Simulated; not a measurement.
Final energies of [Al(Me)2]+ ([CH3][Al+][CH3]) in kcal/mol relative to the state "singlet", each level at its own relaxed geometry (unnamed code in def2-TZVP; open shells unrestricted; singlets unrestricted at PBE, unrestricted at r2SCAN, unrestricted at B3LYP (VWN5), unrestricted at PBE0). An optimiser finds the nearest stationary point, so a lower structure may exist.

The multiplicity alone is fixed; the levels may sit in different spatial states of the open shells.

The structure taken as zero, at PBE0/def2-TZVP:

```xyz
9

Al     0.0005     0.0028     0.0011
C      1.4660     0.1961    -1.1997
H      2.1485    -0.6537    -1.1047
H      2.0189     1.1144    -0.9806
H      1.1070     0.2423    -2.2322
C     -1.4660    -0.1955     1.2000
H     -2.0121    -1.1178     0.9807
H     -2.1539     0.6496     1.1023
H     -1.1089    -0.2380     2.2333
```
Charge +1, spin multiplicity 1.

Some of these ends are very flat (a mode under 20 cm⁻¹), so their symmetry is not resolved and earns no star.

```csv
state,ends at PBE0 as,PBE,r2SCAN,B3LYP (VWN5),PBE0
singlet,"bonds of the start, linear (D3d)",0.0,0.0,0.0,0.0
triplet,"bonds of the start, bent, 94° (C1)",61.3,59.4,61.8,62.4
```
